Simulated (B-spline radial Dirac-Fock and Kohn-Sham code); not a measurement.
**The Ts atom: differential elastic cross section for electrons at 1.5 keV**

Calculated with a radial finite-basis atomic code, using relativistic (Dirac) partial waves in the static field of the Dirac-Fock atom with Furness-McCarthy exchange, without polarisation or absorption potentials.

| θ (°) | dσ/dΩ (Å²/sr) | Sherman function |
| --- | --- | --- |
| 0 | 79.3 | 0.000 |
| 1 | 75.2 | 0.000 |
| 2 | 64.6 | 0.000 |
| 3 | 51.1 | 0.000 |
| 5 | 27.2 | 0.001 |
| 7 | 13.3 | 0.002 |
| 10 | 4.97 | 0.006 |
| 15 | 1.51 | 0.013 |
| 20 | 0.702 | 0.001 |
| 25 | 0.383 | -0.038 |
| 30 | 0.222 | -0.083 |
| 40 | 0.113 | 0.008 |
| 50 | 0.0899 | 0.205 |
| 60 | 0.0453 | 0.229 |
| 70 | 0.0124 | -0.524 |
| 80 | 0.0364 | -0.241 |
| 90 | 0.0640 | 0.038 |
| 100 | 0.0367 | 0.233 |
| 110 | 0.00206 | 0.423 |
| 120 | 0.0280 | -0.385 |
| 130 | 0.0703 | -0.191 |
| 140 | 0.0459 | -0.152 |
| 150 | 0.000724 | -0.747 |
| 160 | 0.0650 | 0.011 |
| 170 | 0.233 | -0.001 |
| 180 | 0.328 | 0.000 |

Task: What integrated cross sections go with this distribution?

Result: The total elastic cross section is 3.23 Å², the first transport cross section 0.616 Å² and the second, weighted with (3/2) sin²θ, 0.650 Å². The mean deflection is ⟨1 − cos θ⟩ = 0.191, and 8.4 % of the collisions scatter beyond 90°.

On this grid of angles the cross section has minima near 70°, 110°, 150°, from interference among the few low partial waves with large phase shifts.

Phase shifts modulo π (rad) for κ = −1 to −5: 0.614, 1.107, -1.052, -0.047, 1.125.
